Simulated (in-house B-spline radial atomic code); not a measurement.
Whole-atom quantities along the 41-electron series, configuration [Kr] 4d5. Computed with a radial B-spline atomic code at the basis-set limit: non-relativistic Hartree-Fock, average of the configuration, point nuclei.

This level leaves out relativity, spin-orbit splitting included, which matters for heavy ions.

| ion | Z | E/Z² (Eh) | Σ<r²> (bohr²) | n(0)/Z³ (bohr⁻³) | Lamb diamagnetic shielding (ppm) | repulsion over attraction |
| --- | --- | --- | --- | --- | --- | --- |
| Am54+ | 95 | -2.8285 | 1.8688 | 0.72302 | 10426.7 | 0.085088 |
| Cm55+ | 96 | ? | ? | ? | ? | ? |
| Bk56+ | 97 | -2.8394 | 1.7713 | 0.72351 | 10668.6 | 0.083502 |
| Cf57+ | 98 | -2.8447 | 1.7254 | 0.72375 | 10789.6 | 0.082731 |
| Es58+ | 99 | -2.8499 | 1.6812 | 0.72399 | 10910.5 | 0.081973 |
| Fm59+ | 100 | ? | ? | ? | ? | ? |
| Md60+ | 101 | -2.86 | 1.598 | 0.72445 | 11152.5 | 0.080497 |
| No61+ | 102 | -2.8649 | 1.5586 | 0.72467 | 11273.4 | 0.079778 |

(1) Fill in the row of Cm55+.

(2) Fill in the row of Fm59+.

(3) With what power of Z does the column «Σ<r²> (bohr²)» change over this range?

Answers

(1) E/Z² (Eh): -2.834; Σ<r²> (bohr²): 1.8191; n(0)/Z³ (bohr⁻³): 0.72327; Lamb diamagnetic shielding (ppm): 10547.6; repulsion over attraction: 0.084288.

(2) E/Z² (Eh): -2.855; Σ<r²> (bohr²): 1.6388; n(0)/Z³ (bohr⁻³): 0.72422; Lamb diamagnetic shielding (ppm): 11031.5; repulsion over attraction: 0.081228.

(3) A fit of the logarithm of its size against log Z from Z = 95 to 102 has slope -2.55. Unscreened non-relativistic hydrogenic orbitals would give -2.

Timing: 8 timed runs behind this needed 0.06 to 0.07 s of wall time each (median 0.07 s), on one thread (processor not recorded).
